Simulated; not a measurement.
All-electron atom: Cl XV in 1s1 2s2 (not the ground configuration).

Method: scalar-relativistic Kohn-Sham, LDA (Slater exchange, Perdew-Wang correlation), spin-polarised, spherical densities, finite nucleus; open shells are filled with parallel spins first; Fermi nuclear charge, rms radius 3.3654 fm; computed with a radial shooting solver on a logarithmic mesh with Libxc functionals.

Energy parts (eV):
| part | energy |
|---|---|
| total | -5653.983 |
| kinetic | 5689.577 |
| electron-nucleus | -11605.743 |
| Hartree | 462.271 |
| exchange-correlation | -200.089 |

Orbitals (lengths in bohr, moments of r in powers of bohr; <r^-3> diverges for s and p1/2; r(90%) holds 90 % of the orbital's charge):
orbital  occ.  eigenvalue (eV)  <1/r>  r(90%)      <r^4>  <r^-3>
1s up       1        -3645.105  17.03   0.157  0.0002777       -
1s down     0        -3549.291  16.88   0.160  0.0002933       -
2s up       1        -809.6351  4.042   0.564    0.04196       -
2s down     1        -802.1826  4.015   0.568    0.04336       -

The highest occupied level is 2s down at -802.18 eV. The configuration is held as typed, so some empty levels lie below it. Spin moment in Bohr magnetons: 1.

The calculation behind this took 0.06 s of wall time on one thread (processor not recorded).
